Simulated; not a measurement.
Sg XI, configuration [Rn] 5f9.5 7s0.5 (fractional occupations, a model configuration).

Method: scalar-relativistic Kohn-Sham, exchange-only B88, spin-unpolarised, spherical densities, point nucleus; computed with a radial shooting solver on a logarithmic mesh with Libxc functionals.

Energy parts (eV):
total: -1102081.28
kinetic: 1411904.14
electron-nucleus: -2879323.96
Hartree: 381770.17
exchange: -16431.63

Orbitals (lengths in bohr, moments of r in powers of bohr; r(max) is where P^2 peaks):
orbital  occ.  eigenvalue (eV)    r(max)
1s          2        -166725.6  0.006025
2s          2        -33194.65   0.03796
2p          6        -25780.72   0.03433
3s          2        -8881.312    0.1090
3p          6        -6888.957    0.1161
3d         10        -5560.990   0.09578
4s          2        -2579.907    0.2417
4p          6        -1934.664    0.2667
4d         10        -1428.543    0.2691
4f         14        -937.5660    0.2281
5s          2        -758.7673    0.4855
5p          6        -546.4682    0.5499
5d         10        -365.1121    0.6060
6s          2        -247.3380    0.9636
5f        9.5        -195.3008    0.6819
6p          6        -185.9380     1.136
6d          0        -131.7641     1.368
7s        0.5        -115.5010     1.869
7p          0         -94.1852     2.202

The highest occupied level is 7s at -115.50 eV. The configuration is held as typed, so some empty levels lie below it. Summed over all electrons, <r^2> = 31.30 bohr^2, which gives a Langevin (diamagnetic) susceptibility term of -24.8 x 10^-6 cm^3/mol.

Run time: the calculation behind this took 0.28 s of wall time on one thread (processor not recorded).
